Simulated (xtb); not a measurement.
HB₂O₂, doublet, at a GFN2-xTB geometry of the parent state (a state made from the parent by changing its charge; the spin is typed, not shown lowest). The parent is the cation; its linear geometry is kept and not relaxed for the neutral radical, whose odd electron is spread evenly over two degenerate orbitals (0.5 in each).

Input for xtb:
```
$ xtb mol.xyz --gfn 2 --chrg 0 --uhf 1 --json

# file mol.xyz
5

O     -0.00000000    -0.00000000    -2.10876780
B     -0.00000000    -0.00000000    -0.93082013
B      0.00000000     0.00000000     0.70046662
O      0.00000000     0.00000000     1.89489479
H      0.00000000     0.00000000     2.86275160
```

Q: Give the total energy at the level xtb with GFN2-xTB.

A: -11.072042 Ha

Q: Give the dipole moment at the level GFN2-xTB.

A: 7.29 D

Q: Estimate the partial charges in atom order that GFN2-xTB returns for this input.

A: O1 -0.43, B2 0.23, B3 0.20, O4 -0.32, H5 0.33
